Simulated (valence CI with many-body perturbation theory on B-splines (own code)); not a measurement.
## Rg LXII: one-electron terms

Level of theory: valence CI with perturbative core correlation (CI+MBPT): four valence electrons over a frozen Dirac-Fock core [Kr] 4d10, radial functions for each j: 7 s, 7 p, 7 d, 7 f, 4 g, 2 h, with the one-electron correlation potential Σ1 (screened to all orders), the two-electron term Σ2, the three-electron term Σ3, Breit, model QED; selected single and double excitations, second order for the rest, scaled by the run's own slope (own B-spline code, finite nucleus).

The last digits are not significant, and no measured levels were compared; by estimate large intervals hold to a few tenths of a per cent, small ones and those within an open d or f shell to about a per cent. The list stops below the first excitations out of the core. The start configuration was taken from a lighter ion of the sequence.

These are the spectroscopic orbitals of the CI (the correlating ones are not listed), shaped by the core and the other valence electrons. h is the expectation value of the core's Dirac-Fock operator, without the valence repulsion; Σ1 is computed up to l = 3 at one energy for each symmetry, that of its lowest orbital but kept below the first core excitation, so for empty shells it is not the orbital's own correlation shift; Breit and QED include the response of the core.

```tsv
Orbital	h (hartree)	Σ1 (cm⁻¹)	Breit (cm⁻¹)	QED (cm⁻¹)	⟨r⟩ (bohr)
5s1/2	-126.38	-23484	31132	21569	0.3969
6s1/2	-81.218	-8219	15315	10906	0.6188
7s1/2	-56.697	-4145	8725	6385	0.8865
5p1/2	-122.25	-23701	46818	4661	0.3977
6p1/2	-79.022	-8622	24103	2453	0.6214
7p1/2	-55.383	-4375	13560	1443	0.8936
5p3/2	-109.6	-15568	19379	4755	0.4469
6p3/2	-72.408	-6631	10495	2615	0.6800
7p3/2	-51.471	-3561	7416	1575	0.9632
5d3/2	-103.49	-17385	17383	-692	0.4443
6d3/2	-69.075	-7437	9685	-354	0.6842
7d3/2	-49.456	-4017	5881	-205	0.9742
5d5/2	-101.2	-15898	11695	163	0.4557
6d5/2	-67.838	-6874	6446	117	0.6977
7d5/2	-48.708	-3723	4004	79.5	0.9900
4f5/2	-155.55	-33926	16347	-3196	0.2257
5f5/2	-94.333	-17970	7475	-1108	0.4390
4f7/2	-153.87	-31975	6956	-1993	0.2298
5f7/2	-93.621	-17066	3498	-638	0.4432
5g7/2	-87.61		638	-504	0.4104
5g9/2	-87.365		-916	-305	0.4126
```

Among the shells of the start configuration 4f4, Σ1 is largest in size for 4f5/2, where it is 0.099 % of h.

Lowest root of each symmetry, sizes in configuration state functions:

```csv
J,Parity,Roots,Reference,Variational,Second order,Change by selected CI (cm⁻¹),Change by second order (cm⁻¹)
0,even,7,30,7498,16793,-10993,-1
1,even,8,72,17626,13025,-7034,-1
2,even,18,116,26651,19424,-8410,-1
3,even,14,126,26773,72069,-7320,-5
4,even,20,137,27405,40334,-6935,-5
5,even,15,120,26985,15026,-5868,-3
6,even,14,100,26331,9266,-6286,-2
7,even,8,70,21318,5977,-6041,-1
8,even,8,49,16371,23938,-6035,-1
9,even,3,26,10457,15228,-5761,-1
10,even,2,14,5531,718,-6070,-1
1,odd,1,61,7582,23237,-8664,-6
2,odd,1,87,9821,38707,-9000,-10
3,odd,1,99,11515,56226,-9965,-16
4,odd,1,98,10229,35208,-7059,-11
5,odd,1,86,9677,32465,-7828,-9
```

Time and hardware: the calculation behind this needed 1.9 min of wall time on one thread of Intel Xeon at 2.3 GHz. The host was shared with other jobs, which can slow a run.
